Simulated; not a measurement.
All-electron atom: Hs+ in [Rn] 5f14 6d5 7s1 6f1 (not the ground configuration).

All-electron calculation, scalar-relativistic Kohn-Sham, PBEsol, spin-polarised, spherical densities, finite nucleus; open shells are filled with parallel spins first (spin-orbit coupling, left out, can overturn this in heavy ions); Fermi nuclear charge, rms radius 5.97 fm (estimated from 0.836 A^(1/3) + 0.57 fm). Program: a radial shooting solver on a logarithmic mesh with Libxc functionals.

Energy parts (hartree):
total: -42514.9118
kinetic: 54593.4406
electron-nucleus: -111757.8915
Hartree: 15276.2089
exchange-correlation: -626.6699

Orbitals (lengths in bohr, moments of r in powers of bohr; <r^-3> diverges for s and p1/2):
| orbital | occ. | eigenvalue (hartree) | <r^-3> | <r^2> | <r> |
|---|---|---|---|---|---|
| 1s up | 1 | -6397.547 | - | 0.0001599 | 0.01051 |
| 1s down | 1 | -6397.547 | - | 0.0001599 | 0.01051 |
| 2s up | 1 | -1279.669 | - | 0.002336 | 0.04410 |
| 2s down | 1 | -1279.664 | - | 0.002335 | 0.04410 |
| 2p up | 3 | -986.3501 | 97400 | 0.002341 | 0.04359 |
| 2p down | 3 | -986.3450 | 97400 | 0.002341 | 0.04359 |
| 3s up | 1 | -339.6360 | - | 0.01512 | 0.1147 |
| 3s down | 1 | -339.6336 | - | 0.01512 | 0.1147 |
| 3p up | 3 | -260.9167 | 25220 | 0.01764 | 0.1232 |
| 3p down | 3 | -260.9144 | 25220 | 0.01764 | 0.1232 |
| 3d up | 5 | -209.2540 | 2337 | 0.01498 | 0.1133 |
| 3d down | 5 | -209.2501 | 2337 | 0.01498 | 0.1133 |
| 4s up | 1 | -95.15805 | - | 0.06775 | 0.2450 |
| 4s down | 1 | -95.15336 | - | 0.06775 | 0.2450 |
| 4p up | 3 | -69.63985 | 7197 | 0.08401 | 0.2720 |
| 4p down | 3 | -69.63543 | 7197 | 0.08401 | 0.2720 |
| 4d up | 5 | -49.96484 | 625.4 | 0.09059 | 0.2809 |
| 4d down | 5 | -49.95965 | 625.4 | 0.09058 | 0.2808 |
| 4f up | 7 | -31.13071 | 146.4 | 0.08289 | 0.2679 |
| 4f down | 7 | -31.12580 | 146.4 | 0.08288 | 0.2679 |
| 5s up | 1 | -24.00362 | - | 0.2656 | 0.4873 |
| 5s down | 1 | -23.99292 | - | 0.2656 | 0.4874 |
| 5p up | 3 | -15.60243 | 1994 | 0.3520 | 0.5601 |
| 5p down | 3 | -15.59282 | 1993 | 0.3520 | 0.5601 |
| 5d up | 5 | -8.57810 | 150.1 | 0.4600 | 0.6370 |
| 5d down | 5 | -8.56800 | 150.2 | 0.4593 | 0.6367 |
| 6s up | 1 | -4.42705 | - | 1.177 | 1.027 |
| 6s down | 1 | -4.37875 | - | 1.160 | 1.020 |
| 6p up | 3 | -2.32700 | 351.2 | 1.876 | 1.294 |
| 6p down | 3 | -2.23265 | 366.1 | 1.826 | 1.277 |
| 5f up | 7 | -2.14588 | 23.29 | 0.7604 | 0.8039 |
| 5f down | 7 | -2.12207 | 23.56 | 0.7450 | 0.7970 |
| 7s up | 1 | -0.77752 | - | 6.772 | 2.465 |
| 6d up | 5 | -0.75144 | 14.25 | 4.063 | 1.884 |
| 7s down | 0 | -0.63362 | - | 7.017 | 2.507 |
| 6d down | 0 | -0.60873 | 14.94 | 4.059 | 1.877 |
| 6f up | 1 | -0.09548 | 0.04459 | 68.67 | 7.778 |

The highest occupied level is 6f up at -2.598 eV. The configuration is held as typed, so some empty levels lie below it. The density falls to 0.001 e/bohr^3 at r = 4.12 bohr. Spin moment in Bohr magnetons: 7. The spin density at the nucleus is 1172 e/bohr^3 (1s 3, 2s -8, 3s 4, 4s 5, 5s 1, 6s -168, 7s 1335). Summed over all electrons, <r^2> = 130.0 bohr^2, which gives a Langevin (diamagnetic) susceptibility term of -103 x 10^-6 cm^3/mol. The electron density at the nucleus is 2.816e+07 e/bohr^3 (large components only).

The run behind this took 0.38 s of wall time on one thread (processor not recorded).
